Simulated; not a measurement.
A set of 12 reactions (substitution), with CCSD(T)/CBS values in kJ/mol:

| reaction | ΔE |
| --- | --- |
| `C=CB(S)Cl` + `B[SeH]` → `B[Se]C=C` + `SBCl` | 53.5 |
| `CC[Se]C=N` + `[CH3][SbH][OH]` → `CC[O][SbH][CH3]` + `N=C[SeH]` | 52.4 |
| `CC(F)=C(F)F` + H–F → `CF` + `FC=C(F)F` | 82.6 |
| `CC(N)F` + CH₃SH → `CSC(N)F` + CH₄ | 6.2 |
| `F[SiH2]C[TeH]` + HCl → `ClC[TeH]` + `F[SiH3]` | 90.0 |
| `CC(F)C=[Se]` + `CC[TeH]` → `CC[Te]C` + `FCC=[Se]` | 8.1 |
| `CCNCC` + `CCC(C)C(=O)O` → `CCOC(=O)C(C)CC` + `CCN` | 6.1 |
| `CCN1BC1` + `C#CO` → `C#COCC` + `B1CN1` | 21.7 |
| `C=CCC=O` + `BS` → `BSC=O` + `C=CC` | -9.7 |
| `C=CCC=O` + `CC(=O)O` → `C=CCOC(C)=O` + `C=O` | 67.2 |
| `C[O][Sn][Cl]` + `O[SiH2][O][GeH3]` → `CO[SiH2][O][GeH3]` + `[OH][Sn][Cl]` | 14.2 |
| `CBBC` + `CB(S)Br` → `CSB(C)Br` + `BBC` | 44.6 |

Program: an electronic-structure code. Geometries: PBE0-D4/def2-TZVP. ΔE: electronic, gas phase. CBS: MP2 limit from def2 TZ/QZ plus the TZ coupled-cluster correction, frozen cores. This one scheme is used for every species. DFT in def2-TZVPP. B3LYP here is the variant with VWN-RPA as its local correlation; programs differ in this. Elements past krypton have def2 core potentials. For Br, Ge, Sb, Se, Sn, Te outer-core shells are correlated without core-valence functions, which leaves a few kJ/mol of doubt a bond. Scalar relativity is left out up to krypton. One conformer a species, not always the lowest.

(1) Give the mean, mean absolute and largest difference (level minus CCSD(T)/CBS, kJ/mol) for: PBE0-D4, ωB97X-V, ωB97M-V, B2PLYP, PBE, PBE0, B3LYP, HF/def2-TZVPP, SCS-MP2/def2-TZVPP, CCSD/def2-TZVPP, MP2/def2-QZVPP, HF/CBS(def2), MP2/CBS(def2), CCSD/CBS(def2). (Estimate.)

The largest T1 diagnostic in the set is 0.018, for `BSC=O` (customary mark 0.02).

CCSD(T)/CBS is a level of theory with its own doubt, and the functionals carry their triple-zeta basis error, so these figures describe this set and don't rank the functionals.

Answers

(1) The program gave:
| level | mean | mean absolute | largest |
| --- | --- | --- | --- |
| PBE0-D4 | 0.0 | 2.7 | 6.5 |
| ωB97X-V | -2.2 | 3.5 | -11.7 |
| ωB97M-V | -0.9 | 2.8 | -8.4 |
| B2PLYP | -2.2 | 3.1 | -11.9 |
| PBE | -2.2 | 4.9 | -13.0 |
| PBE0 | 0.0 | 3.2 | 9.0 |
| B3LYP | -3.5 | 5.1 | -19.7 |
| HF/def2-TZVPP | -2.6 | 9.9 | -27.5 |
| SCS-MP2/def2-TZVPP | -1.1 | 1.9 | -5.6 |
| CCSD/def2-TZVPP | 0.5 | 3.2 | -6.6 |
| MP2/def2-QZVPP | 1.2 | 3.2 | 7.4 |
| HF/CBS(def2) | -2.9 | 9.9 | -27.8 |
| MP2/CBS(def2) | 1.4 | 3.9 | 9.3 |
| CCSD/CBS(def2) | 0.6 | 1.7 | 4.4 |

Wall times of runs on species here (2 to 23 atoms): PBE0-D4/def2-TZVPP single point (47 runs), 0.15 to 9 s each on 2 to 5 threads, plus one NVIDIA H100 GPU for 5 of the runs; wB97M-V/def2-TZVPP single point (47 runs), 0.55 to 22 s each on 2 to 5 threads, plus one NVIDIA H100 GPU for 5 of the runs; CCSD(T)/def2-QZVPP single point (14 runs), 0.75 s to 8.6 min each on 2 to 4 threads, plus one NVIDIA H100 GPU for one of the runs; PBE0-D4/def2-TZVP vibrational analysis (33 runs), 1.2 s to 4 min each on 2 to 4 threads, plus one NVIDIA H100 GPU for one of the runs. They ran on various AMD EPYC, Arm Neoverse and Intel Xeon processors (where recorded). Some hosts and some GPUs were shared, and the program was a development build.
